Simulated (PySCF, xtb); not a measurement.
Y2(mu-F)2(F)4 (F6Y2), SMILES [F][Y]([F])[F].[F][Y]([F])[F] (of the two monomers; the molecule is their bridged dimer), neutral, multiplicity 1.

xtb with GFN2-xTB at its own geometry gives an orbital gap of 2.40 eV and a dipole moment of 0.00 D.

Geometry optimised at B3LYP-D3(BJ)/def2-SVP. The def2 effective core potentials stand for the cores of Y; spin–orbit coupling is left out.

What does r2SCAN/def2-TZVP (PySCF) give? (The exact figures need the calculation; the answer reports its results.)

gap 7.05 eV (levels -9.26 and -2.21 eV), dipole 0.00 D.
